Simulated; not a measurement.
Reaction (silylene formation by 1,1-elimination): `O[SiH2][Zn][SiH3]` → `[OH][Zn][SiH3]` + `[SiH2]`

Isolated molecules relaxed with PBE0-D4/def2-TZVP; ΔE leaves out vibrations. CBS: MP2 limit from def2 TZ/QZ plus the TZ coupled-cluster correction, frozen cores. This one scheme is used for every species. DFT in def2-TZVPP. Scalar relativity is left out up to krypton. Each species was taken in one conformer, which may not be the lowest.

```
         level  ΔE (kJ/mol)
       ωB97X-V        280.7
 HF/def2-TZVPP        262.6
MP2/def2-TZVPP        273.7
  HF/CBS(def2)        258.9
```

Problem. What does CCSD(T)/CBS give? (An estimate is asked.)

Solution. The calculation gave: +267.3 kJ/mol. The listed levels differ from it by 13.4, -4.7, 6.4, -8.4 kJ/mol.

Largest T1 diagnostic among the species: 0.016.

From PBE to PBE0 (25 % exact exchange), in def2-TZVPP and without D4, ΔE moves by +11.8 kJ/mol. The D4 term adds +9.5 kJ/mol with B3LYP and +5.2 kJ/mol with PBE0; it sums over pairs of atoms, weighted by their polarisabilities, and B3LYP, whose exchange is more repulsive, gets the larger term.

B3LYP here is the variant with VWN-RPA as its local correlation; programs differ in this.

Wall times of runs on species here (3 to 7 atoms): CCSD(T)/def2-TZVPP single point, 0.35 s; PBE0-D4/def2-TZVP vibrational analysis (2 runs), 0.9 s to 2.5 min each. They ran on 2 threads of AMD EPYC 7R43 (where recorded). Some hosts were shared, so the times are rough. The program was a development build.
